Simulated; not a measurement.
The same molecule with X = O, S, Se. PBE0-D4/def2-TZVP geometries, multiplicity 1.

Scalar relativity is left out up to krypton.

```tsv
X	molecule	mean X–C bond length / Å	mean X–Si bond length / Å	HOMO–LUMO gap (PBE/def2-TZVPP) / eV	ideal-gas entropy at 298 K and 1 bar (rigid rotor, harmonic PBE0-D4/def2-TZVP) / J/(mol·K)	LUMO energy (PBE0/def2-TZVPP) / eV
O	`F[SiH]1CO1`	1.505	1.634	5.83	286	0.03
S	`F[SiH]1CS1`	1.891	2.060	5.09	298	-0.07
```

(1) Give the row for X = Se, `F[SiH]1C[Se]1`. (An estimate is asked.)

Answers

(1) The calculation gave: 
```
 X         molecule  mean X–C bond length / Å  mean X–Si bond length / Å  HOMO–LUMO gap (PBE/def2-TZVPP) / eV  ideal-gas entropy at 298 K and 1 bar (rigid rotor, harmonic PBE0-D4/def2-TZVP) / J/(mol·K)  LUMO energy (PBE0/def2-TZVPP) / eV
Se  `F[SiH]1C[Se]1`                     2.048                      2.199                                 4.31                                                                                         311                               -0.62
```

From O to Se the mean X–C bond length rises at each step, by 0.543 Å in all; the mean X–Si bond length rises at each step, by 0.565 Å in all; the HOMO–LUMO gap (PBE/def2-TZVPP) falls at each step, by 1.52 eV in all; the ideal-gas entropy at 298 K and 1 bar (rigid rotor, harmonic PBE0-D4/def2-TZVP) rises at each step, by 25 J/(mol·K) in all; the LUMO energy (PBE0/def2-TZVPP) falls at each step, by 0.65 eV in all. Bonds lengthen as the atom grows down the group.

Spin–orbit coupling is left out; it splits and shifts lone-pair levels of the heavy atoms by tenths of an eV.

Positive LUMOs are unbound, so they and the gaps depend on the basis.

Wall times of runs on species here (7 atoms): PBE0-D4/def2-TZVPP single point (3 runs), 1.9 to 4.1 s each; PBE0-D4/def2-TZVP relaxation (3 runs), 17 to 41 s each; PBE0-D4/def2-TZVP vibrational analysis (3 runs), 62 s to 2.2 min each. They ran on 2 threads of various Arm Neoverse and Intel Xeon processors. The hosts were shared, and the program was a development build.
